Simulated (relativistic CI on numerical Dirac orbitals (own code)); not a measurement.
Radial Dirac CI calculation of Pd12+.

Command:

```sh
python run_levels.py task.json out
```

Input:

```
atom Pd  Z=46  charge=12  electrons=34
nucleus A=106  rms_radius_fm=4.5318
hamiltonian dirac-coulomb  breit=on  qed=off  c_scale=1
orbitals kli  potential=per-configuration
slater_scale 1
correlation none
mixing on
grid step=0.0125 r_max=11.5
scf mixing=0.4 start=green max_iterations=150 tolerance=2e-08 node_fill=0.05
configurations
  [Ar] 3d10 4s2 4p4
  [Ar] 3d10 4s 4p5
  [Ar] 3d10 4p6
  [Ar] 3d10 4s2 4p3 4d
  [Ar] 3d10 4s2 4p2 4d2
end
```

Output:

```
SCF 1: [Ar] 3d10 4s2 4p4
 iter      energy (Ha)   residual   last orbital (Ha)
    1     -4931.302783   4.28e+00    -17.33912
    2     -4982.562588   2.09e+00    -13.50811
    3     -4997.496822   1.66e-01    -10.60456
    4     -4997.649684   1.31e-01    -10.69205
    5     -4997.703658   1.10e-03    -10.49785
    6     -4997.703706   1.20e-03    -10.49866
    7     -4997.703709   2.80e-05    -10.49825
    8     -4997.703710   1.90e-06    -10.49821
    9     -4997.703710   2.10e-06    -10.49821
   10     -4997.703710   6.60e-09    -10.49821
SCF 2: [Ar] 3d10 4s 4p5
 iter      energy (Ha)   residual   last orbital (Ha)
    1     -4929.329143   4.29e+00    -17.33912
    2     -4980.925969   2.09e+00    -13.47436
    3     -4995.889828   1.65e-01    -10.55341
    4     -4996.042783   1.29e-01    -10.64355
    5     -4996.094830   1.03e-03    -10.44848
    6     -4996.094871   1.22e-03    -10.44967
    7     -4996.094879   5.14e-05    -10.44932
    8     -4996.094879   2.39e-06    -10.44925
    9     -4996.094879   3.51e-06    -10.44925
   10     -4996.094879   4.15e-09    -10.44925
SCF 3: [Ar] 3d10 4p6
 iter      energy (Ha)   residual   last orbital (Ha)
    1     -4927.112815   4.30e+00    -17.33912
    2     -4979.088198   2.09e+00    -13.44278
    3     -4994.093075   1.65e-01    -10.50824
    4     -4994.243236   1.29e-01    -10.59904
    5     -4994.295075   1.07e-03    -10.40086
    6     -4994.295129   1.32e-03    -10.40236
    7     -4994.295137   8.36e-05    -10.40212
    8     -4994.295138   3.48e-06    -10.40200
    9     -4994.295139   4.49e-06    -10.40200
   10     -4994.295139   1.35e-08    -10.40200
SCF 4: [Ar] 3d10 4s2 4p3 4d
 iter      energy (Ha)   residual   last orbital (Ha)
    1     -4928.465808   4.29e+00    -15.02700
    2     -4980.281675   2.09e+00    -11.13007
    3     -4995.246139   1.66e-01     -8.39430
    4     -4995.401713   1.31e-01     -8.48352
    5     -4995.454460   1.13e-03     -8.30828
    6     -4995.454505   1.16e-03     -8.30891
    7     -4995.454517   4.11e-05     -8.30860
    8     -4995.454517   2.74e-06     -8.30854
    9     -4995.454517   3.16e-06     -8.30854
   10     -4995.454517   4.44e-08     -8.30854
   11     -4995.454517   1.15e-08     -8.30854
SCF 5: [Ar] 3d10 4s2 4p2 4d2
 iter      energy (Ha)   residual   last orbital (Ha)
    1     -4925.558328   4.29e+00    -15.02700
    2     -4977.943315   2.09e+00    -11.11134
    3     -4992.949140   1.65e-01     -8.38514
    4     -4993.102610   1.25e-01     -8.48088
    5     -4993.149216   1.03e-03     -8.30947
    6     -4993.149247   1.16e-03     -8.31036
    7     -4993.149262   5.70e-05     -8.31018
    8     -4993.149263   8.02e-06     -8.31011
    9     -4993.149263   3.79e-06     -8.31010
   10     -4993.149263   1.88e-08     -8.31011
orbital energies (Ha): 3s -33.3503  3p1/2 -29.6441  3p3/2 -28.6097  3d3/2 -22.0828  3d5/2 -21.8751  4s -11.9880  4p1/2 -10.7194  4p3/2 -10.4982
configuration averages (Ha): Dirac-Coulomb, Breit, QED
  4s2 4p4                      -4997.703710    3.305586    0.000000
  4s 4p5                       -4996.094879    3.306503    0.000000
  4p6                          -4994.295139    3.307422    0.000000
  4s2 4p3 4d                   -4995.454517    3.300488    0.000000
  4s2 4p2 4d2                  -4993.149263    3.295386    0.000000
levels: no., configuration, term, J, E (cm-1), weight
   1 4s2 4p4                3P   2                0.0  0.84
   2 4s2 4p4                3P   0            20984.8  0.60
   3 4s2 4p4                3P   1            40571.9  0.99
   4 4s2 4p4                1D   2            61718.6  0.84
   5 4s2 4p4                1S   0           111532.1  0.59
   6 4s 4p5                 3P*  2           325111.1  0.85
   7 4s 4p5                 3P*  1           348076.0  0.77
   8 4s 4p5                 3P*  0           369731.4  0.84
   9 4s 4p5                 1P*  1           420014.3  0.58
  10 4s2 4p3 4d             5D*  0           449063.6  0.86
  11 4s2 4p3 4d             5D*  2           449065.9  0.70
  12 4s2 4p3 4d             5D*  3           449532.5  0.73
  13 4s2 4p3 4d             5D*  1           451012.3  0.90
  14 4s2 4p3 4d             5D*  4           454694.9  0.83
lowest total energy -4994.634091 Ha
end: converged
```

Against the reference input this run has: QED terms off. The reference run ends at -4992.417960 Ha with Breit and QED terms.
